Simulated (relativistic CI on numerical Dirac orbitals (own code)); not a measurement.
**Line list: Electric-dipole lines, Th XLIX**

Calculated at this level of theory: Dirac-Coulomb-Breit CI, orbitals from a KLI potential per configuration, QED by a radiative potential, unscaled Slater integrals (own radial code, finite nucleus).

CI space (outside the closed core [Ar] 3d10): 4s²4p⁶4d⁶, 4s²4p⁶4d⁵4f, 4s²4p⁵4d⁷, 4s²4p⁵4d⁶4f, 4s4p⁶4d⁷, 4s4p⁶4d⁶4f, 4s²4p⁶4d⁵5s, 4s²4p⁶4d⁴4f5s, 4s²4p⁶4d⁵5d, 4s4p⁶4d⁶5s, 4s²4p⁶4d⁵6s, 4p⁶4d⁸, 4p⁵4d⁹, 4p⁵4d⁸4f, 4s²4p⁶4d⁴5s², 4s²4p⁶4d³4f5s², 4s²4p⁵4d⁴4f5s², 4s4p⁶4d⁴4f5s². Double excitations out of closed p, d and f shells are left out; levels of such configurations are missing from the list, as are those of other unlisted configurations, and high levels can miss mixing partners.

```tsv
λ vac (nm)	Lower	Upper	A (s⁻¹)	E lower (eV)	E upper (eV)
3.3368	4s²4p⁶4d⁶ ³F4 [1]	4s²4p⁶4d⁵4f ³D°3 [209]	1.29e+12	0.000	371.561
3.3423	4s²4p⁶4d⁶ ⁵D4 [5]	4s²4p⁶4d⁵4f ³F°4 [376]	1.17e+12	46.563	417.521
3.3561	4s²4p⁶4d⁶ ⁵D3 [4]	4s²4p⁶4d⁵4f ⁵D°2 [367]	4.94e+12	46.041	415.470
3.3603	4s²4p⁶4d⁶ ³P2 [2]	4s²4p⁶4d⁵4f ⁵F°1 [215]	2.23e+12	4.348	373.318
3.3650	4s²4p⁶4d⁶ ³P2 [2]	4s²4p⁶4d⁵4f ³D°1 [212]	4.23e+12	4.348	372.800
3.3655	4s²4p⁶4d⁶ ³F4 [1]	4s²4p⁶4d⁵4f ³F°4 [199]	6.68e+12	0.000	368.399
3.3682	4s²4p⁶4d⁶ ⁵D4 [5]	4s²4p⁶4d⁵4f ³F°3 [364]	1.15e+12	46.563	414.667
3.3689	4s²4p⁶4d⁶ ⁵D3 [4]	4s²4p⁶4d⁵4f ³F°3 [363]	2.39e+12	46.041	414.073
3.3730	4s²4p⁶4d⁶ ³F4 [1]	4s²4p⁶4d⁵4f ³D°3 [195]	5.02e+12	0.000	367.578
3.3736	4s²4p⁶4d⁶ ⁵D4 [5]	4s²4p⁶4d⁵4f ³F°3 [363]	3.27e+12	46.563	414.073
3.3757	4s²4p⁶4d⁶ ⁵D1 [6]	4s²4p⁶4d⁵4f ³D°2 [369]	3.52e+12	48.957	416.240
3.3764	4s²4p⁶4d⁶ ³P2 [2]	4s²4p⁶4d⁵4f ³D°3 [209]	5.34e+12	4.348	371.561
3.3776	4s²4p⁶4d⁶ ³F2 [9]	4s²4p⁶4d⁵4f ³G°3 [392]	2.27e+12	55.051	422.126
3.3814	4s²4p⁶4d⁶ ⁵D4 [5]	4s²4p⁶4d⁵4f ³G°4 [361]	1.64e+12	46.563	413.227
3.3819	4s²4p⁶4d⁶ ³P2 [2]	4s²4p⁶4d⁵4f ³D°2 [208]	5.36e+12	4.348	370.963
3.3830	4s²4p⁶4d⁶ ³G5 [7]	4s²4p⁶4d⁵4f ³F°4 [376]	1.91e+12	51.030	417.521
3.3855	4s²4p⁶4d⁶ ³F4 [1]	4s²4p⁶4d⁵4f ³H°5 [192]	7.60e+11	0.000	366.220
3.3857	4s²4p⁶4d⁶ ³P0 [3]	4s²4p⁶4d⁵4f ³D°1 [244]	5.10e+12	15.488	381.682
3.3860	4s²4p⁶4d⁶ ³G5 [7]	4s²4p⁶4d⁵4f ³H°6 [374]	1.96e+12	51.030	417.200
3.3861	4s²4p⁶4d⁶ ³D3 [10]	4s²4p⁶4d⁵4f ³G°3 [392]	2.59e+12	55.971	422.126
3.3864	4s²4p⁶4d⁶ ³H6 [8]	4s²4p⁶4d⁵4f ³H°6 [374]	1.74e+12	51.076	417.200
3.3915	4s²4p⁶4d⁶ ³G5 [7]	4s²4p⁶4d⁵4f ³G°5 [372]	4.12e+12	51.030	416.603
3.3919	4s²4p⁶4d⁶ ³H6 [8]	4s²4p⁶4d⁵4f ³G°5 [372]	1.45e+12	51.076	416.603
3.3922	4s²4p⁶4d⁶ ³G5 [7]	4s²4p⁶4d⁵4f ³H°6 [371]	1.09e+12	51.030	416.530
3.3926	4s²4p⁶4d⁶ ³H6 [8]	4s²4p⁶4d⁵4f ³H°6 [371]	1.34e+12	51.076	416.530
3.3932	4s²4p⁶4d⁶ ³F4 [1]	4s²4p⁶4d⁵4f ³G°5 [189]	4.89e+12	0.000	365.394
3.3975	4s²4p⁶4d⁶ ³H6 [8]	4s²4p⁶4d⁵4f ³I°7 [368]	5.66e+12	51.076	416.001
3.3985	4s²4p⁶4d⁶ ³F2 [9]	4s²4p⁶4d⁵4f ³D°3 [383]	1.63e+12	55.051	419.867
3.4059	4s²4p⁶4d⁶ ³D3 [10]	4s²4p⁶4d⁵4f ³F°4 [384]	3.50e+12	55.971	419.994
3.4071	4s²4p⁶4d⁶ ³D3 [10]	4s²4p⁶4d⁵4f ³D°3 [383]	1.32e+12	55.971	419.867
3.4121	4s²4p⁶4d⁶ ⁵D4 [5]	4s²4p⁶4d⁵4f ⁵F°5 [354]	2.96e+12	46.563	409.929
3.4129	4s²4p⁶4d⁶ ⁵D3 [4]	4s²4p⁶4d⁵4f ³F°3 [353]	1.10e+12	46.041	409.321
3.4134	4s²4p⁶4d⁶ ³P2 [2]	4s²4p⁶4d⁵4f ³D°3 [195]	7.78e+11	4.348	367.578
3.4189	4s²4p⁶4d⁶ ⁵D3 [4]	4s²4p⁶4d⁵4f ⁵F°4 [350]	1.90e+12	46.041	408.685
3.4203	4s²4p⁶4d⁶ ³D3 [10]	4s²4p⁶4d⁵4f ³F°2 [377]	1.79e+12	55.971	418.466
3.4231	4s²4p⁶4d⁶ ³G5 [7]	4s²4p⁶4d⁵4f ³G°4 [361]	9.14e+11	51.030	413.227
3.4299	4s²4p⁶4d⁶ ³P0 [11]	4s²4p⁶4d⁵4f ³P°1 [391]	3.34e+12	60.597	422.080
3.4323	4s²4p⁶4d⁶ ¹G4 [13]	4s²4p⁶4d⁵4f ¹G°4 [400]	3.24e+12	63.837	425.067
3.4343	4s²4p⁶4d⁶ ³G5 [7]	4s²4p⁶4d⁵4f ³H°6 [360]	2.17e+12	51.030	412.045
3.4348	4s²4p⁶4d⁶ ³H6 [8]	4s²4p⁶4d⁵4f ³H°6 [360]	2.40e+12	51.076	412.045
3.4550	4s²4p⁶4d⁶ ³H6 [8]	4s²4p⁶4d⁵4f ⁵F°5 [354]	9.33e+11	51.076	409.929
3.4666	4s²4p⁶4d⁶ ³G5 [7]	4s²4p⁶4d⁵4f ⁵F°4 [350]	1.24e+12	51.030	408.685
3.9267	4s²4p⁶4d⁶ ¹I6 [21]	4s²4p⁶4d⁵4f ³G°5 [379]	1.34e+12	103.054	418.800
4.1676	4s²4p⁶4d⁶ ³F4 [1]	4s²4p⁶4d⁵4f ³G°5 [53]	2.74e+11	0.000	297.498
4.2018	4s²4p⁶4d⁶ ³F4 [1]	4s²4p⁵4d⁷ ³F°4 [50]	3.18e+11	0.000	295.074
```

Terms are leading LS components. Brackets give the number of a level in order of energy, since labels repeat. The list gives strong lines, with weight on those to low levels, without lines whose two gauges differ by over a factor of 2.5, among the lowest 400 of 8057 levels, so that lines to higher ones, which can be the strongest, are missing. Levels whose partners in the same complex of configurations lie outside the list can be far off, and so can their lines. Rates are taken at the computed energies, electric ones in the length gauge.

At this charge energies of transitions that change n are usually good to better than 1 %, and those within a shell (Δn = 0) to a few per cent.

LS names give the leading component of a level, which can be under half, so a name can repeat, a term be missing and a line seem to break the LS rules.

Timing: the run behind this took 14 s on one thread of Intel Xeon Platinum 8488C (Sapphire Rapids). The host was shared with other jobs, which can slow a run.
